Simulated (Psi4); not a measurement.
Intended: H2Te, charge +1, doublet, at a GFN2-xTB geometry (a state made from the parent by changing its charge; the spin is typed, not shown lowest) (core potentials on Te), HF/def2-SVP (Psi4).

Input for Psi4:
```
memory 2 GB

molecule {
1 2
Te
H  1 1.646390
H  1 1.646390 2 92.192611
}

set {
  basis def2-svp
  reference uhf
  scf_typ df
}

energy('scf')
print_variables()
```

Output, abridged:

```
Error: option SCF_TYP is not contained in the list of available options.

Error: option SCF_TYP is not contained in the list of available options.

Did you mean? SCF_TYPE SCS_TYPE

Did you mean? SCF_TYPE SCS_TYPE

Traceback (most recent call last):
  File "psi4", line 375, in <module>
  File "<string>", line 24, in <module>

RuntimeError:
Fatal Error: SCF_TYP is not a valid option.
The most recent 5 function calls were:

psi::PsiException::PsiException(std::__cxx11::basic_string<char, std::char_traits<char>, std::allocator<char> >, char const*, int)

Printing out the relevant lines from the Psithon --> Python processed input file:
    H  1 1.646390 2 92.192611
    """)
    core.IO.set_default_namespace("")
    core.set_global_option("BASIS", "def2-svp")
    core.set_global_option("REFERENCE", "uhf")
--> core.set_global_option("SCF_TYP", "df")
    energy('scf')
    print_variables()

!----------------------------------------------------------------------------------!
!                                                                                  !
! Fatal Error: SCF_TYP is not a valid option.                                      !
! The most recent 5 function calls were:                                           !
! psi::PsiException::PsiException(std::__cxx11::basic_string<char,                 !
!     std::char_traits<char>, std::allocator<char> >, char const*, int)            !
!                                                                                  !
!----------------------------------------------------------------------------------!
```

Find the mistake and give the fix.

An option was typed that Psi4 doesn't have. The program stops before any SCF cycle: `Fatal Error: SCF_TYP is not a valid option.`. Mend: drop it, or use the name from the manual with a value that fits.
```diff
   reference uhf
-  scf_typ df
 }
```
The mended run converges to -267.84442 Eh.
